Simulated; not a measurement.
Values are calculated unless marked as measured or tabulated.
All-electron atom: Fm+ in [Rn] 5f(up 6, down 6) 7s(up 0.75, down 0.25) (fractional occupations, a model configuration). Level of theory: scalar-relativistic Kohn-Sham, r2SCAN, spin-polarised, spherical densities, finite nucleus; meta-GGA in the generalised Kohn-Sham scheme; Fermi nuclear charge, rms radius 5.89 fm (estimated from 0.836 A^(1/3) + 0.57 fm) (a radial shooting solver on a logarithmic mesh with Libxc functionals).

X-ray form factor f0, the Fourier transform of the density (f0(0) = 99):

sin(theta)/lambda (1/angstrom)  f0 (electrons)
0.05                                    97.806
0.1                                     94.660
0.15                                    90.388
0.2                                     85.613
0.25                                    80.717
0.3                                     75.958
0.4                                     67.415
0.5                                     60.387
0.6                                     54.628
0.8                                     45.730
1                                       39.156
1.25                                    32.916
1.5                                     27.896
2                                       20.249

Timing: the calculation behind this took 0.32 s (wall time) on one thread (processor not recorded).
